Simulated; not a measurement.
Polarisability of the mendelevium ion Md+, [Rn] 5f13 7s1, at imaginary frequency. Calculated with a radial shooting solver on a logarithmic mesh with Libxc functionals: scalar-relativistic Kohn-Sham, LDA (Slater exchange, Perdew-Wang correlation), spin-unpolarised, spherical densities, finite nucleus; Fermi nuclear charge, rms radius 5.89 fm (estimated from 0.836 A^(1/3) + 0.57 fm). Response by self-consistent Sternheimer equations with the Hartree and adiabatic LDA kernel, the relativistic mass of each level held fixed and spin-orbit coupling left out.

w (hartree)  alpha1(iw) (bohr^3)
0.00266                    42.95
0.0143                     42.74
0.0360                     41.63
0.0697                     38.45
0.118                      32.51
0.186                      24.92
0.280                      17.86
0.413                      12.57
0.605                      8.938
0.892                      6.356
1.35                       4.331
2.12                       2.673
3.59                       1.396
6.94                      0.5451
17.5                      0.1221

Static values: alpha1 = 42.96 bohr^3 (6.366 angstrom^3; uncoupled 71.42). C6 = 360.0, triple-dipole C9 = 10100 atomic units. One-pole (London) frequency 4 C6 / (3 alpha1^2) = 0.260 hartree, against 0.366 for minus the highest occupied eigenvalue.

Cost: the run behind this took 0.89 s (wall time) on one thread (processor not recorded).
